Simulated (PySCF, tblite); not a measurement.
Isomers of C6H8ClFO. Computed values, GFN2-xTB/tblite, gas phase, harmonic and unscaled. Against measured fundamentals such values can be off by several per cent, at times by over 20. One conformer each.

Electronic energies: PBE0/pcSseg-1 single points on the GFN2-xTB geometries (PySCF, gas phase).

```json
{"SMILES": "CC(C)/C(F)=C\\C(=O)Cl", "electronic energy, lowest = 0 (kJ/mol)": "0.0"}
{"SMILES": "CC1(C)C[C@]1(F)C(=O)Cl", "electronic energy, lowest = 0 (kJ/mol)": "35.8"}
{"SMILES": "CO[C@@H]1C[C@]1(Cl)/C=C/F", "electronic energy, lowest = 0 (kJ/mol)": "190.3"}
{"SMILES": "C[C@H]1[C@@H](C(=O)Cl)C[C@@H]1F", "electronic energy, lowest = 0 (kJ/mol)": "18.4"}
{"SMILES": "C[C@@]1(C(=O)Cl)C[C@@]1(C)F", "electronic energy, lowest = 0 (kJ/mol)": "20.7"}
{"SMILES": "CC(C)/C=C(/Cl)C(=O)F", "electronic energy, lowest = 0 (kJ/mol)": "5.8"}
```

Question: How do GFN2-xTB zero-point energies change the relative energies?

Answer: 
| SMILES | ZPE (kJ/mol) | of it from modes above 1550 cm⁻¹ | electronic (kJ/mol) | with ZPE, lowest = 0 (kJ/mol) | lowest mode (cm⁻¹) | rings |
| --- | --- | --- | --- | --- | --- | --- |
| CC(C)/C(F)=C\C(=O)Cl | 334.3 | 166.3 | 0.0 | 0.0 | 14i | 0 |
| CC(C)/C=C(/Cl)C(=O)F | 333.4 | 166.0 | 5.8 | 4.9 | 20i | 0 |
| C[C@H]1[C@@H](C(=O)Cl)C[C@@H]1F | 339.0 | 155.3 | 18.4 | 23.1 | 37 | 1 |
| C[C@@]1(C(=O)Cl)C[C@@]1(C)F | 334.1 | 157.1 | 20.7 | 20.5 | 46 | 1 |
| CC1(C)C[C@]1(F)C(=O)Cl | 334.0 | 156.9 | 35.8 | 35.5 | 51 | 1 |
| CO[C@@H]1C[C@]1(Cl)/C=C/F | 330.4 | 155.4 | 190.3 | 186.5 | 56 | 1 |

The zero-point energies span 8.6 kJ/mol, from `CO[C@@H]1C[C@]1(Cl)/C=C/F` to `C[C@H]1[C@@H](C(=O)Cl)C[C@@H]1F`. Slightly imaginary modes are left out of the zero-point energy: `CC(C)/C(F)=C\C(=O)Cl` 13.8i cm⁻¹ and `CC(C)/C=C(/Cl)C(=O)F` 19.9i cm⁻¹. The lowest isomer stays, but the order above it changes.

Question: And how do the electronic energies of GFN2-xTB itself compare?

Answer: `CC(C)/C(F)=C\C(=O)Cl` 29.2; `CC(C)/C=C(/Cl)C(=O)F` 41.4; `C[C@H]1[C@@H](C(=O)Cl)C[C@@H]1F` 0.0; `C[C@@]1(C(=O)Cl)C[C@@]1(C)F` 19.5; `CC1(C)C[C@]1(F)C(=O)Cl` 33.4; `CO[C@@H]1C[C@]1(Cl)/C=C/F` 135.5 kJ/mol, lowest = 0. Against the energies above, taken from the same isomer `CC(C)/C(F)=C\C(=O)Cl`, the largest difference is 84.0 kJ/mol.

Question: What do entropy and thermal enthalpy add at 298.15 K and 1 bar (rigid rotor, harmonic oscillator, one conformer each)?

Answer: 
```
                         SMILES  point group  symmetry number  S (J/(mol K))  H − H(0) (kJ/mol)  ZPE + H − H(0) − TS (kJ/mol)
C[C@H]1[C@@H](C(=O)Cl)C[C@@H]1F           C1                1          405.9              26.82                         244.7
    C[C@@]1(C(=O)Cl)C[C@@]1(C)F           C1                1          405.9              28.31                         241.4
         CC1(C)C[C@]1(F)C(=O)Cl           C1                1          407.2              28.49                         241.1
      CO[C@@H]1C[C@]1(Cl)/C=C/F           C1                1          414.7              28.80                         235.6
```

Not tabulated: `CC(C)/C(F)=C\C(=O)Cl` (lowest mode only 14i cm⁻¹); `CC(C)/C=C(/Cl)C(=O)F` (lowest mode only 20i cm⁻¹).

Wall times with 17 atoms in the input, where recorded: PBE0/pcSseg-1 NMR shielding in PySCF (6 runs), 35 s to 1.8 min each. They ran on one thread of various AMD EPYC and Arm Neoverse processors (where recorded). The times give a sense of scale. Some hosts were shared with other jobs, which can slow a run.
